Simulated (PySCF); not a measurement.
What does the GFN2-xTB structure of `C=CC#C/C=C/C#CC(C)C` look like in three dimensions?

```xyz
23
C11H12 angstrom
C      6.1740   -0.1324   -0.4629
C      5.3742   -0.9804    0.1805
C      3.9822   -0.8195    0.2621
C      2.7797   -0.6974    0.3299
C      1.3890   -0.5700    0.3918
C      0.7223    0.4647   -0.1519
C     -0.6754    0.5682   -0.1103
C     -1.8777    0.6439   -0.0729
C     -3.3272    0.7065   -0.0552
C     -3.9004   -0.6100    0.4773
C     -3.8526    1.0065   -1.4623
H      5.7862    0.7422   -0.9580
H      7.2377   -0.2886   -0.5130
H      5.7746   -1.8573    0.6765
H      0.8495   -1.3617    0.8980
H      1.2564    1.2604   -0.6566
H     -3.6259    1.5225    0.6163
H     -3.6344   -1.4308   -0.1858
H     -3.5062   -0.8263    1.4680
H     -4.9850   -0.5496    0.5388
H     -3.5649    0.2119   -2.1477
H     -4.9379    1.0806   -1.4495
H     -3.4430    1.9438   -1.8322
```

Orientation and origin are arbitrary. Atoms count from 1 in this order. The 10 C–C bonds span 1.205 Å (C7≡C8, drawn triple) to 1.532 Å (C9–C11, drawn single), a spread of 0.327 Å.

Bonds between heavy atoms (Å): C1=C2 1.331, C2–C3 1.404, C3≡C4 1.211, C4–C5 1.398, C5=C6 1.346, C6–C7 1.402, C7≡C8 1.205, C8–C9 1.451, C9–C10 1.531, C9–C11 1.532.

The geometry is computed with GFN2-xTB (gas phase).

Point group: C1 (no symmetry element, even within 0.4 Å). No GFN2-xTB frequencies stand behind this structure, so it isn't proved a minimum.

Cost: the PBE0/pcSseg-1 NMR shielding run behind this (23 atoms in its input) took 55 s of wall time on one thread (processor not recorded).
